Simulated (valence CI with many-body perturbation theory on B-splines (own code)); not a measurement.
# Ra82+ in brief

Calculated by valence CI with perturbative core correlation (CI+MBPT): four valence electrons over a frozen Dirac-Fock core [He], radial functions for each j: 11 s, 11 p, 9 d, 7 f, 5 g, 2 h, 1 i, with the one-electron correlation potential Σ1, the two-electron term Σ2, the three-electron term Σ3, Breit, model QED; selected CI, second order for the rest (own B-spline code, finite nucleus).

The last digits are not significant, and no measured levels were compared; by estimate large intervals hold to a few tenths of a per cent, small ones and those within an open d or f shell to about a per cent. Among the levels kept, up to 280 cm⁻¹ of a level comes from second order outside the variational space, and about a tenth of that is noise between levels of different J, which matters for small intervals.

Levels are named by their leading jj configuration (3d3/2^4 stands for four electrons in 3d with j = 3/2), which in mixed levels can hold well under half, so a name can repeat and another be missing.

Rates and lifetimes use the calculated energies. Strong lines usually hold to 10 to 20 %, long lifetimes can be off by a factor of two.

Problem. What is the ground level?

Solution. (2s^2 2p1/2^2) J=0, composition 68 % 2s2 2p2 3P + 32 % 2s2 2p2 1S.

Problem. How well does LS coupling describe the low levels?

Solution. Among the lowest 20 levels the leading LS term, summed over configurations, holds 67 % on average. For single configurations the figures are 67 % in LS and 100 % in jj coupling. Terms mix most in the J = 1 level at 3727 eV, where the leading one holds 32 %.

Problem. Where does the other parity begin?

Solution. At (2s 2p1/2^2 2p3/2) J=2, 3615 eV.

Problem. What are the static dipole polarisabilities of the lowest levels?

Solution. (2s^2 2p1/2^2) J=0 2.55e-05 bohr³, of which the core gives 9.20e-08.

Problem. What is the ionisation energy?

Solution. 27832 eV; NIST lists 27830 ± 170 eV (theoretical).

Problem. Among levels below 20736 eV, which E1 lines absorb most strongly from the ground level?

Solution. to (2s^2 2p1/2 3d3/2) J=1 at 0.07276 nm, f = 1.01; to (2s 2p1/2^2 2p3/2) J=1 at 0.3326 nm, f = 0.369; to (2s 2p1/2^2 3p1/2) J=1 at 0.07585 nm, f = 0.294.

Problem. Name the longest-lived excited levels whose lifetime is computed, and their main decay.

Solution. (2s^2 2p1/2 2p3/2) J=2 at 3225 eV lives 454 ps, mostly by E2 to (2s^2 2p1/2^2) J=0; (2s 2p1/2^2 2p3/2) J=2 at 3615 eV lives 18.7 ps, mostly by E1 to (2s^2 2p1/2 2p3/2) J=1; (2s^2 2p1/2 2p3/2) J=1 at 3208 eV lives 5.18 ps, mostly by M1 to (2s^2 2p1/2^2) J=0.

Run time: the calculation behind this took 3.9 min of wall time on one thread of Arm Neoverse V1. The host was shared with other jobs, which can slow a run.
